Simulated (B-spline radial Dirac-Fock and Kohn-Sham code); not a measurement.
**Scattering functions of Ag**

System: the free silver atom in the configuration 1s2 2s2 2p6 3s2 3p6 3d10 4s2 4p6 4d9 5s1 5p1 (not the ground configuration).

Input of the calculation (task.json; shells as n, l, electrons):

```json
{"items": [{
  "Z": 47,
  "q": 0,
  "cfg": [[1, 0, 2], [2, 0, 2], [2, 1, 6], [3, 0, 2], [3, 1, 6], [3, 2, 10], [4, 0, 2], [4, 1, 6], [4, 2, 9], [5, 0, 1], [5, 1, 1]],
  "A": 107,
  "rrms": 4.5454,
  "do": ["scatter"],
  "s": [0.0, 0.05, 0.1, 0.15, 0.2, 0.25, 0.3, 0.35, 0.4, 0.45, 0.5, 0.6, 0.7, 0.8, 0.9, 1.0, 1.1, 1.2, 1.4, 1.6, 1.8, 2.0, 2.5, 3.0, 3.5, 4.0, 5.0, 6.0],
  "pz": [0, 0.1, 0.14, 0.18, 0.25, 0.34, 0.47, 0.63, 0.86, 1.2, 1.6, 2.2, 2.9, 4.0, 5.5, 7.4, 10.0, 14.0, 19.0, 25.0, 35.0],
  "hv_scatter": [5000, 8047.8, 17479.3, 50000, 100000, 200000, 500000, 1000000]
}]}
```

Command: `python xray_run.py task.json out`

Method: relativistic Hartree-Fock (Dirac-Fock) wave functions, averaged over the configuration. Computed with a radial B-spline solver. f₀ is the Fourier transform of the spherical electron density, S the Waller-Hartree incoherent function, and s = sin θ/λ.

```
s (Å⁻¹)      f₀       S
      0  47.000   0.000
   0.05  45.925   1.399
    0.1  43.533   3.771
   0.15  40.762   6.030
    0.2  37.900   8.127
   0.25  35.075  10.064
    0.3  32.395  11.857
   0.35  29.944  13.534
    0.4  27.764  15.128
   0.45  25.865  16.656
    0.5  24.232  18.120
    0.6  21.632  20.815
    0.7  19.665  23.132
    0.8  18.062  25.063
    0.9  16.641  26.676
      1  15.307  28.061
    1.1  14.029  29.290
    1.2  12.809  30.407
    1.4  10.622  32.392
    1.6   8.868  34.100
    1.8   7.569  35.567
      2   6.651  36.826
    2.5   5.352  39.260
      3   4.567  40.993
    3.5   3.863  42.272
      4   3.208  43.224
      5   2.206  44.448
      6   1.635  45.139
```

f₀ starts at the number of electrons, 47, and has fallen to half at s ≈ 0.53 Å⁻¹. The sum of ⟨r²⟩ over the electrons is 64.42 bohr². It fixes the forward electron scattering factor, f_e(0) = (a₀/3)Σ⟨r²⟩ = 11.363 Å.
